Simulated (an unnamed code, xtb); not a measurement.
One start, two levels: [HfH3(OH)2]−, start shape: square pyramidal, O at the apex, trans H/H, H/O.

```xyz
8

Hf    -0.1260    -0.5154    -0.1177
O      0.6022     1.0283     1.5071
H      0.7753     0.6500     2.3834
O     -0.3990     0.8594    -2.0120
H     -0.1904     1.7963    -1.8720
H     -2.1262    -0.4502     0.1096
H     -0.1514    -2.2391     0.9241
H      1.6155    -1.1291    -0.9224
```
Charge -1, spin multiplicity 1.

With GFN2-xTB in xtb the first stationary point (first-order saddle, 80i cm⁻¹; Cs, six-coordinate with largest angles of 168° and 145°, trans H/O, probably held by the symmetry of the start; the sixth neighbour is the hydroxyl hydrogen H5, still bonded to O4 at 0.96 Å but near enough to Hf to count by distance) lies 87.1 kJ/mol below the start; after following the imaginary mode down by a further 2.43 kJ/mol, it reaches a minimum that keeps the Hf1–H5 contact and the O4–H5 bond (0.96 Å), and the centre, counting H5, is six-coordinate with largest angles of 169° and 126°, trans H/O; point group Cs.

Q: What does PBE-D3(BJ)/def2-TZVPD with def2 ECPs, restricted in the unnamed code give from the same start?

A: A different structure: the first stationary point (minimum) lies 178.2 kJ/mol below the start; the intended bonds are there, in a shape that is five-coordinate with largest angles of 141° and 137°; point group C1.
Distances (Å): Hf1–O2 2.015, Hf1–O4 1.997, Hf1–H6 1.941, Hf1–H7 1.927, Hf1–H8 1.950, O2–H3 0.969, O4–H5 0.967; angles (°): O2–Hf1–O4 112.4, O2–Hf1–H6 94.6, O2–Hf1–H7 137.1, O2–Hf1–H8 84.4, O4–Hf1–H6 107.8, O4–Hf1–H7 109.8, O4–Hf1–H8 108.3, H6–Hf1–H7 79.6, H6–Hf1–H8 141.3, H7–Hf1–H8 75.4, Hf1–O2–H3 117.7, Hf1–O4–H5 128.5. Spin–orbit coupling is left out, which matters for heavy atoms.
PBE-D3(BJ): Another start of this set ends 4.54 kJ/mol lower at this level (distorted trigonal bipyramidal, trans O/O; that end against this one: sorted bond angles differing by up to 49°; H–O–Hf–O torsions 0° against 11/124°; C2v). Bonds are judged by distance (1.2 times the sum of covalent radii, 1.32 for bridging hydrogen, 1.5 where pieces are held stiffly; atoms across a flat four-ring of two O, N, S or halogen bridges, and doubly bridged s-block atoms, are not joined).
